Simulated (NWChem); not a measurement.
```tsv
	SMILES	formula	geometry optimised at
A	[Si]=S	SiS, singlet	PBE0/def2-SVP
B	CC(F)(Cl)Cl	C2H3Cl2F	PBE0/def2-SVP
C	ClBr	BrCl	PBE0/def2-SVP
D	FC(F)(F)C(F)(F)F	C2F6	PBE0/def2-SVP
```

Problem. Rank by dipole moment, lowest first, as NWChem gives it at r2SCAN/def2-TZVPD. Flexible species stand in one conformer each, which need not be the lowest.

Solution. D (0.00 D), C (0.46 D), A (1.59 D), B (2.02 D)
